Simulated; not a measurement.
Results at the PBE0-D4/def2-TZVP geometry: LUMO energy (B3LYP/def2-TZVPP) -0.47 eV; HOMO–LUMO gap (ωB97M-V/def2-TZVPP) 12.21 eV; HOMO–LUMO gap (B3LYP/def2-TZVPP) 7.54 eV.

Each molecule was computed in one conformer, which needn't be the lowest.

(1) Which molecule gave them?
A. `S=C1BN1`
B. `[OH][GeH]([Cl])[CH2]Cl`
C. `F[BH][AlH][F]`
D. `N=C=C(F)[SiH3]`

Answers

(1) B. The others give `S=C1BN1`: -1.77, 8.83, 4.10; `N=C=C(F)[SiH3]`: -1.62, 9.94, 5.13; `F[BH][AlH][F]`: -2.25, 9.58, 5.18.

B3LYP here is the variant with VWN-RPA as its local correlation; programs differ in this.

Wall times of runs on species here: PBE0-D4/def2-TZVP relaxation (4 runs), 20 s to 2.6 min each. They ran on 2 to 4 threads of Arm Neoverse V1 or Arm Neoverse V2. Shared hosts; development build.
